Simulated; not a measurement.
Basis-set series for C$_{5}$H$_{15}$AsSi, SMILES `CC[As]([SiH3])C(C)C`. Total charge 0; spin multiplicity 1. Geometry: relaxed with PBE0-D4/def2-TZVP. It is one conformer, not always the lowest.

```csv
functional,basis,functions,energy (Eh),HOMO (eV),LUMO (eV)
PBE0-D4,def2-SVP,195,-2723.80030,-6.45,0.50
PBE0-D4,def2-QZVPP,894,-2724.46128,-6.50,0.09
ωB97M-V,def2-SVP,195,-2724.13134,-8.53,2.34
ωB97M-V,def2-QZVPP,894,-2724.80620,-8.59,1.48
```

Problem. Give the rows for def2-TZVPP. (Estimate.)

Solution. Computed: 
| functional | basis | functions | energy (Eh) | HOMO (eV) | LUMO (eV) |
| --- | --- | --- | --- | --- | --- |
| PBE0-D4 | def2-TZVPP | 455 | -2724.39207 | -6.47 | 0.24 |
| ωB97M-V | def2-TZVPP | 455 | -2724.73887 | -8.56 | 1.92 |

Positive LUMOs are unbound and depend on the basis. Scalar relativity is left out up to krypton.

Wall-clock time of a run on this molecule: PBE0-D4/def2-TZVP relaxation, 21 s. It ran on one NVIDIA H100 GPU, with 4 threads of AMD EPYC 7R13. Shared host and GPU; development build.
